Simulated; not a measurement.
The numbers below are computed, except where a source is named.
Cf V, 94 electrons, occupied as [Rn] 5f7 6f1 (not the ground configuration).

Level of theory: scalar-relativistic Kohn-Sham, PBE, spin-polarised, spherical densities, point nucleus; open shells are filled with parallel spins first (spin-orbit coupling, left out, can overturn this in heavy ions) (a radial shooting solver on a logarithmic mesh with Libxc functionals).

Energy parts (eV):
total: -896386.57
kinetic: 1088888.58
electron-nucleus: -2295934.23
Hartree: 325035.50
exchange-correlation: -14376.42

Orbitals (lengths in bohr, moments of r in powers of bohr; r(max) is where P^2 peaks):
| orbital | occ. | eigenvalue (eV) | <1/r> | <r^4> | <r^2> | r(max) |
|---|---|---|---|---|---|---|
| 1s down | 1 | -135893.8 | 139.0 | 1.378e-07 | 0.0002169 | 0.007183 |
| 1s up | 1 | -135893.8 | 139.0 | 1.378e-07 | 0.0002169 | 0.007183 |
| 2s up | 1 | -26089.44 | 32.76 | 0.00001828 | 0.003215 | 0.04361 |
| 2s down | 1 | -26089.41 | 32.76 | 0.00001828 | 0.003215 | 0.04361 |
| 2p up | 3 | -21124.25 | 26.21 | 0.00001795 | 0.002992 | 0.03807 |
| 2p down | 3 | -21124.22 | 26.21 | 0.00001795 | 0.002992 | 0.03807 |
| 3s up | 1 | -6761.946 | 11.98 | 0.0006436 | 0.02064 | 0.1240 |
| 3s down | 1 | -6760.890 | 11.98 | 0.0006434 | 0.02063 | 0.1240 |
| 3p up | 3 | -5405.542 | 10.16 | 0.0008124 | 0.02279 | 0.1286 |
| 3p down | 3 | -5404.419 | 10.17 | 0.0008123 | 0.02278 | 0.1286 |
| 3d up | 5 | -4351.530 | 9.354 | 0.0006333 | 0.01909 | 0.1055 |
| 3d down | 5 | -4350.646 | 9.355 | 0.0006330 | 0.01908 | 0.1055 |
| 4s up | 1 | -1827.887 | 5.244 | 0.01259 | 0.09393 | 0.2754 |
| 4s down | 1 | -1827.220 | 5.243 | 0.01259 | 0.09394 | 0.2754 |
| 4p up | 3 | -1386.461 | 4.521 | 0.01817 | 0.1119 | 0.2978 |
| 4p down | 3 | -1385.914 | 4.520 | 0.01815 | 0.1119 | 0.2978 |
| 4d up | 5 | -985.2214 | 4.080 | 0.02241 | 0.1212 | 0.3003 |
| 4d down | 5 | -984.6056 | 4.080 | 0.02237 | 0.1211 | 0.3003 |
| 4f up | 7 | -574.5536 | 3.742 | 0.02336 | 0.1158 | 0.2576 |
| 4f down | 7 | -573.5513 | 3.742 | 0.02326 | 0.1157 | 0.2577 |
| 5s up | 1 | -462.4446 | 2.411 | 0.2090 | 0.3873 | 0.5632 |
| 5s down | 1 | -459.2027 | 2.421 | 0.2067 | 0.3851 | 0.5622 |
| 5p up | 3 | -322.1609 | 2.056 | 0.3508 | 0.4975 | 0.6297 |
| 5p down | 3 | -317.9967 | 2.065 | 0.3469 | 0.4946 | 0.6282 |
| 5d up | 5 | -185.9011 | 1.732 | 0.6621 | 0.6673 | 0.7028 |
| 5d down | 5 | -181.0578 | 1.739 | 0.6597 | 0.6647 | 0.7003 |
| 6s up | 1 | -109.9818 | 1.068 | 4.207 | 1.731 | 1.163 |
| 6s down | 1 | -105.8423 | 1.055 | 4.393 | 1.766 | 1.169 |
| 6p up | 3 | -73.5738 | 0.8627 | 9.156 | 2.530 | 1.378 |
| 6p down | 3 | -70.5332 | 0.8465 | 9.708 | 2.603 | 1.392 |
| 5f up | 7 | -59.9835 | 1.251 | 2.886 | 1.274 | 0.8494 |
| 5f down | 0 | -55.1928 | 1.238 | 3.193 | 1.323 | 0.8477 |
| 6d up | 0 | -40.3985 | 0.6261 | 32.20 | 4.642 | 1.788 |
| 6d down | 0 | -38.5356 | 0.6127 | 33.95 | 4.783 | 1.815 |
| 7s up | 0 | -37.3288 | 0.4759 | 88.23 | 8.010 | 2.521 |
| 7s down | 0 | -35.7996 | 0.4748 | 88.25 | 8.039 | 2.551 |
| 6f up | 1 | -18.8384 | 0.3456 | 306.4 | 14.46 | 3.246 |

The highest occupied level is 6f up at -18.838 eV. The configuration is held as typed, so some empty levels lie below it. Spin moment in Bohr magnetons: 8.

Run on one thread of a shared host, so times are rough (Intel(R) Xeon(R) Platinum 8375C CPU @ 2.90GHz): 0.4 s of CPU time, 0.4 s wall, 15 iterations on 2554 mesh points.
